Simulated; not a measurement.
All-electron atom: Sn V in [Kr] 4d10. Method: Dirac Kohn-Sham, B86b exchange with PBE correlation, spin-unpolarised, spherical densities, finite nucleus; Fermi nuclear charge, rms radius 4.6519 fm; computed with a radial shooting solver on a logarithmic mesh with Libxc functionals.

Unscreened Slater integrals over Kohn-Sham orbitals (cm^-1). Large and small components are both included.

\begin{tabular}{lr}
integral & value \\ \hline
F0(4d5/2,4d5/2) & 184650 \\
F2(4d5/2,4d5/2) & 93110 \\
F4(4d5/2,4d5/2) & 61420 \\
F0(4d5/2,4d3/2) & 185700 \\
F2(4d5/2,4d3/2) & 93618 \\
G2(4d5/2,4d3/2) & 93549 \\
G4(4d5/2,4d3/2) & 61719 \\
F0(4d5/2,4p3/2) & 200480 \\
F2(4d5/2,4p3/2) & 101060 \\
G1(4d5/2,4p3/2) & 128360 \\
G3(4d5/2,4p3/2) & 79085 \\
F0(4d5/2,4p1/2) & 203110 \\
G3(4d5/2,4p1/2) & 78727 \\
F0(4d3/2,4d3/2) & 186780 \\
F2(4d3/2,4d3/2) & 94155 \\
F0(4d3/2,4p3/2) & 201840 \\
F2(4d3/2,4p3/2) & 101990 \\
G1(4d3/2,4p3/2) & 129690 \\
G3(4d3/2,4p3/2) & 79956 \\
F0(4d3/2,4p1/2) & 204540 \\
G1(4d3/2,4p1/2) & 129660 \\
F0(4p3/2,4p3/2) & 221090 \\
F2(4p3/2,4p3/2) & 116010 \\
F0(4p3/2,4p1/2) & 224680 \\
G2(4p3/2,4p1/2) & 117420 \\
F0(4p1/2,4p1/2) & 228510 \\
\end{tabular}

The calculation behind this took 0.16 s of wall time on one thread (processor not recorded).
